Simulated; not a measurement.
`[BH2][SnH]([CH3])[SiH3]` → `[BH2]`• + `[CH3][SnH][SiH3]`•  (homolysis of the B–Sn bond)

Program: an electronic-structure code. Geometries: PBE0-D4/def2-TZVP. ΔE: electronic, gas phase. CCSD(T)/CBS is the MP2 limit (def2-TZVPP, def2-QZVPP) plus CCSD(T) − MP2 in def2-TZVPP, frozen cores. This one scheme is used for every species. Functionals use def2-TZVPP. B3LYP here is the variant with VWN-RPA as its local correlation; programs differ in this. Open shells (•) are unrestricted, without spin–orbit coupling. Elements past krypton have def2 core potentials. For Sn outer-core shells are correlated without core-valence functions, which leaves a few kJ/mol of doubt a bond.

Q: What is ΔE at CCSD(T)/CBS? (Best estimate.)

A: Computed: +319.3 kJ/mol.

Q: What do these levels give: r2SCAN-D4, B3LYP-D4, ωB97X-V, ωB97M-V, PBE, r2SCAN, PBE0, HF/def2-TZVPP, CCSD(T)/def2-TZVPP, HF/def2-QZVPP, MP2/def2-QZVPP, HF/CBS(def2)? (Best estimate.)

A: the program gave: r2SCAN-D4 288.7, B3LYP-D4 295.2, ωB97X-V 317.2, ωB97M-V 312.1, PBE 297.9, r2SCAN 286.9, PBE0 297.2, HF/def2-TZVPP 207.6, CCSD(T)/def2-TZVPP 308.3, HF/def2-QZVPP 207.0, MP2/def2-QZVPP 317.4, HF/CBS(def2) 206.9 kJ/mol.

Largest T1 diagnostic among the species: 0.014.

In def2-TZVPP, CCSD(T) changes the Hartree–Fock value by +100.7 kJ/mol (the triples alone add +7.9 kJ/mol) and MP2 changes it by +103.7 kJ/mol; breaking electron pairs costs correlation energy, which Hartree–Fock lacks. The D4 term adds +9.5 kJ/mol with B3LYP and +5.5 kJ/mol with PBE0; it sums over pairs of atoms, weighted by their polarisabilities, and B3LYP, whose exchange is more repulsive, gets the larger term.

Wall times of runs on species here (3 to 13 atoms): PBE0-D4/def2-TZVPP single point (3 runs), 0.81 to 6.5 s each on 2 to 4 threads; CCSD(T)/def2-QZVPP single point, 5.5 s on 2 threads; PBE0-D4/def2-TZVP relaxation (3 runs), 2.3 to 29 s each on 2 to 4 threads; CCSD(T)/def2-TZVPP single point (3 runs), 1.4 s to 6 min each on 2 to 4 threads. They ran on AMD EPYC 7R13 or Intel Xeon Platinum 8559C (where recorded). Some hosts were shared, and the program was a development build.
